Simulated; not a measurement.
Reactions of H₃NSSn (`[NH2][Sn][SH]`).

Computed with an electronic-structure code on PBE0-D4/def2-TZVP structures; ΔE is electronic, products minus reactants. CCSD(T)/CBS is the MP2 limit (def2-TZVPP, def2-QZVPP) plus CCSD(T) − MP2 in def2-TZVPP, frozen cores. This one scheme is used for every species, atoms too. DFT in def2-TZVPP. Open shells (•) are unrestricted, without spin–orbit coupling. Spin–orbit coupling would lower the free atoms: a little for S; strongly for Sn. def2 core potentials past Kr. For Br, Ge, In, Sn, Zr outer-core shells are correlated without core-valence functions, so the limit isn't a true one: a few kJ/mol of doubt a bond, and 10 to 20 or more in all where bonds break to atoms. Scalar relativity is left out up to krypton. One conformer a species, not always the lowest.

```
                                                                                       reaction  CCSD(T)/CBS(def2) (kcal/mol)
                                                         `[NH2][Sn][SH]` → 3 H• + N• + S• + Sn•                             ?
        `[NH2][Sn][SH]` + `[SiH3][N]([SiH3])[GeH]` → `[NH2][Sn][N]([SiH3])[SiH3]` + `[SH][GeH]`                           4.4
                                                   `[NH2][Sn][SH]` + H₂O → `[OH][Sn][SH]` + NH₃                          -4.5
`[NH2][Sn][SH]` + `C[N](C)[Zr]([F])([SH])[Cl]` → `[SH][Sn][SH]` + `C[N](C)[Zr]([NH2])([F])[Cl]`                          -4.7
              `[NH2][Sn][SH]` + `[CH3][In]([SH])[Br]` → `[CH3][Sn][NH2]` + `[SH][In]([SH])[Br]`                           8.2
                                                 `[NH2][Sn][SH]` + CH₄ → `[CH3][Sn][NH2]` + H₂S                          32.1
                                                 `[NH2][Sn][SH]` + NH₃ → `[NH2][Sn][NH2]` + H₂S                          17.0
                                                `[NH2][Sn][SH]` + CH₃OH → `C[O][Sn][NH2]` + H₂S                             ?
                                                  `[NH2][Sn][SH]` + HCl → `[NH2][Sn][Cl]` + H₂S                          -9.2
                                 `[NH2][Sn][SH]` + `CSC[SiH2]O` → `C[S][Sn][NH2]` + `O[SiH2]CS`                             ?
```

Q: Fill in the missing values. (Best estimate.)

A: Computed: `[NH2][Sn][SH]` → 3 H• + N• + S• + Sn•: +428.1 kcal/mol; `[NH2][Sn][SH]` + CH₃OH → `C[O][Sn][NH2]` + H₂S: +8.4 kcal/mol; `[NH2][Sn][SH]` + `CSC[SiH2]O` → `C[S][Sn][NH2]` + `O[SiH2]CS`: +4.0 kcal/mol.

Largest T1 diagnostic: 0.017, for `C[O][Sn][NH2]`.

Wall-clock times of runs on species here (2 to 15 atoms): PBE0-D4/def2-TZVPP single point (23 runs), 0.2 to 8.6 s each on 2 to 4 threads, plus one NVIDIA H100 GPU for 3 of the runs; MP2/def2-QZVPP single point (15 runs), 4.3 to 35 s each on 2 to 4 threads, plus one NVIDIA H100 GPU for 3 of the runs; CCSD(T)/def2-TZVPP single point (23 runs), 0.25 s to 4.8 min each on 2 to 4 threads, plus one NVIDIA H100 GPU for 4 of the runs; PBE0-D4/def2-TZVP vibrational analysis (20 runs), 0.8 s to 5 min each on 2 to 4 threads, plus one NVIDIA H100 GPU for one of the runs. They ran on various AMD EPYC and Arm Neoverse processors (where recorded). Some hosts and some GPUs were shared with other jobs. The program was a development build.
